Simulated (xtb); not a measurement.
xtb input (GFN-FF):

```bash
xtb mol.xyz --gfnff --opt tight --chrg 0 --uhf 0
```
mol.xyz:
```
4

Ta     0.03976536    -0.05345324    -0.14586399
O     -1.37772216    -0.95935198     0.30020135
O     -0.46897159     1.59327137    -0.38748859
F      1.31896428    -0.12991871     1.26070772
```

Output:

```
           -------------------------------------------------
          |                Calculation Setup                |
           -------------------------------------------------

          ==================== Thresholds ====================
          CN  :   150.00000
          rep :   500.00000
          disp:  2500.00000
          HB1 :   250.00000
          HB2 :   450.00000

          Pauling EN used:
          Z : 8  EN :  3.44
          Z : 9  EN :  3.98
          Z :73  EN :  1.50
          electric field strengths (au): 0.000

           -------------------------------------------------
          |           Force Field Initialization            |
           -------------------------------------------------

          distances ...
          ----------------------------------------
          generating topology and atomic info file ...
          pair mat ...
          computing topology distances matrix with Floyd-Warshall algo ...
          making topology EEQ charges ...
          #fragments for EEQ constrain: 1
          ----------------------------------------
          generating topology and atomic info file ...
          pair mat ...
          computing topology distances matrix with Floyd-Warshall algo ...
          making topology EEQ charges ...
          #fragments for EEQ constrain: 1
          rings ...
          # BATM   0
          # H in HB   0
          doing iterative Hueckel for 3 subsystem(s) ...

  atom   neighbors  erfCN metchar sp-hybrid imet pi  qest     coordinates
    1  Ta      3    2.79   0.01         2    2    0   0.540    0.075146   -0.101012   -0.275643
    2  O       1    0.98   0.00         2    0    0  -0.234   -2.603518   -1.812912    0.567298
    3  O       1    0.98   0.00         2    0    0  -0.234   -0.886228    3.010847   -0.732247
    4  F       1    0.98   0.00         0    0    0  -0.073    2.492481   -0.245511    2.382392

          #atoms :   4
          #bonds :   3
          #angl  :   3
          #tors  :   0
          #nmol  :   1
          #optfrag :   1
           -------------------------------------------------
          |                   G F N - F F                   |
          |          A general generic force-field          |
          |                  Version 1.0.3                  |
           -------------------------------------------------
          Number of HB bonds (bound hydrogen)     0
          Number of HB bonds (unbound hydrogen)   0
          Number of XB bonds                      0

[...]
   maximum displ.:     0.0032725 α      in ANC's #3, #4, #1, ...

   *** GEOMETRY OPTIMIZATION CONVERGED AFTER 12 ITERATIONS ***

------------------------------------------------------------------------
 total energy gain   :        -0.0074224 Eh       -4.6576 kcal/mol
 total RMSD          :         0.5399887 a0        0.2857 Å
 total power (kW/mol):        -1.6239559 (step)-8130.6949 (real)
------------------------------------------------------------------------

 ANCopt (total)                0 d,  0 h,  0 min,  0.002 sec
 optimizer setup                ...        0 min,  0.000 sec (  4.375%)
 model hessian                  ...        0 min,  0.000 sec (  3.212%)
 ANC generation                 ...        0 min,  0.000 sec (  5.122%)
 coordinate transformation      ...        0 min,  0.000 sec (  3.409%)
 single point calculation       ...        0 min,  0.001 sec ( 22.861%)
 optimization log               ...        0 min,  0.000 sec ( 17.820%)
 hessian update                 ...        0 min,  0.000 sec (  2.067%)
 rational function              ...        0 min,  0.000 sec ( 15.674%)

================
 final structure:
================
4
 xtb: 6.7.1
Ta          -0.15553840164718        0.11893923185746        0.23595146061199
O           -1.37291709033784       -1.14323695039078        0.19287200609945
O           -0.37317945174123        1.66496335675575       -0.56367168779403
F            1.41367083372626       -0.19011819822243        1.16240471108259

 Bond Distances (Angstroems)
 ---------------------------
Ta1-O2=1.7541        Ta1-O3=1.7541        Ta1-F4=1.8483        O2-Ta1=1.7541        O3-Ta1=1.7541        F4-Ta1=1.8483
 Ta O  Rav=1.7541 sigma=0.0000  Rmin=1.7541  Rmax=1.7541     2
 Ta F  Rav=1.8483 sigma=0.0000  Rmin=1.8483  Rmax=1.8483     1

 selected bond angles (degree)
 --------------------
O3-Ta1-O2=122.47               F4-Ta1-O2=118.76               F4-Ta1-O3=118.76

 selected dihedral angles (degree)
 ---------------------------------

           -------------------------------------------------
          |                Final Singlepoint                |
           -------------------------------------------------
         :::::::::::::::::::::::::::::::::::::::::::::::::::::
         ::                     SUMMARY                     ::
         :::::::::::::::::::::::::::::::::::::::::::::::::::::
         :: total energy              -0.621911549413 Eh    ::
         :: gradient norm              0.000136190348 Eh/a0 ::
         ::.................................................::
         :: bond energy               -0.406047249324 Eh    ::
         :: angle energy               0.000050840695 Eh    ::
         :: torsion energy             0.000000000000 Eh    ::
         :: repulsion energy           0.015023429274 Eh    ::
         :: electrostat energy        -0.229843587335 Eh    ::
         :: dispersion energy         -0.001094982724 Eh    ::
         :: HB energy                  0.000000000000 Eh    ::
         :: XB energy                  0.000000000000 Eh    ::
         :: bonded atm energy          0.000000000000 Eh    ::
         :: external energy            0.000000000000 Eh    ::
         :: add. restraining           0.000000000000 Eh    ::
         :: total charge               0.000000000000 e     ::
         :::::::::::::::::::::::::::::::::::::::::::::::::::::

           -------------------------------------------------
          |                Property Printout                |
           -------------------------------------------------

molecular dipole:
                 x           y           z       tot (Debye)
 q only:        0.304      -0.061       0.176       0.905
           -------------------------------------------------
          |                Geometry Summary                 |
           -------------------------------------------------

      molecular mass/u    :      231.9450886
   center of mass at/Å    :       -0.1259926       0.1132043       0.2537074
  moments of inertia/u·Å² :        0.7565986E+02   0.8741922E+02   0.1630789E+03
rotational constants/cm⁻¹ :        0.2228081E+00   0.1928367E+00   0.1033710E+00

 * 3 selected distances

     #   Z          #   Z                                           value/Å
     1  73 Ta       2   8 O                                       1.7541254
     1  73 Ta       3   8 O                                       1.7541254 (min)
     1  73 Ta       4   9 F                                       1.8483101 (max)

 * 2 distinct bonds (by element types)

   Z      Z             #   av. dist./Å        max./Å        min./Å
   8 O   73 Ta          2     1.7541254     1.7541254     1.7541254
   9 F   73 Ta          1     1.8483101     1.8483101     1.8483101

optimized geometry written to: xtbopt.xyz

           -------------------------------------------------
          | TOTAL ENERGY               -0.621911549413 Eh   |
          | GRADIENT NORM               0.000136190348 Eh/α |
           -------------------------------------------------
########################################################################
[WARNING] Runtime exception occurred
-1- gfnff_setup: Could not read topology file.
########################################################################

------------------------------------------------------------------------
------------------------------------------------------------------------
 total:
Note: The following floating-point exceptions are signalling: IEEE_UNDERFLOW_FLAG IEEE_DENORMAL
normal termination of xtb
 SCF:
 ANC optimizer:
```
